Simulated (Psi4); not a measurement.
cadmium atom (Cd), singlet (all electrons, no relativity).

Psi4 was given this input:
```
memory 2 GB

molecule mol {
0 1
  Cd    0.000000    0.000000    0.000000
}

set basis 3-21g
set reference rks
set scf_type pk

energy('blyp')
print_variables()
```

Task: What is the computed number of basis functions (BLYP/3-21G (Psi4))?

Result: 39

Task: Predict the total energy from BLYP/3-21G.

Result: -5442.7372 Eh
